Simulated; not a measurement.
Neutral copernicium, 112 electrons, occupied as [Rn] 5f14 6d9.5 7s2 7p0.5 (fractional occupations, a model configuration). Calculated with a radial shooting solver on a logarithmic mesh with Libxc functionals: scalar-relativistic Kohn-Sham, SCAN, spin-polarised, spherical densities, finite nucleus; open shells are filled with parallel spins first (spin-orbit coupling, left out, can overturn this in heavy ions); meta-GGA in the generalised Kohn-Sham scheme; Fermi nuclear charge, rms radius 6.07 fm (estimated from 0.836 A^(1/3) + 0.57 fm).

Normalised radial functions P(r) = r R(r), r in bohr:

r,7s up
0.001675,0.0628
0.002325,0.0675
0.003253,0.0682
0.004516,0.0622
0.006268,0.0461
0.008702,0.0174
0.01218,-0.0243
0.0169,-0.0685
0.02347,-0.0955
0.03284,-0.0749
0.04558,0.0073
0.06328,0.1087
0.08784,0.1194
0.1229,-0.0332
0.1706,-0.1791
0.2369,-0.0509
0.3288,0.2221
0.4601,0.1229
0.6388,-0.2796
0.8867,-0.3027
1.231,0.2047
1.723,0.6743
2.391,0.7100
3.319,0.4514
4.645,0.1747
6.448,0.0406
8.951,0.0048
12.43,0.0002

7s up: eigenvalue -11.055 eV, 6 radial nodes at r = 0.0101, 0.0446, 0.116, 0.251, 0.510, 1.10 bohr, <r> = 2.44 bohr, 90 % of the charge inside 3.57 bohr.

Cost: the calculation behind this took 0.49 s of wall time on one thread (processor not recorded).
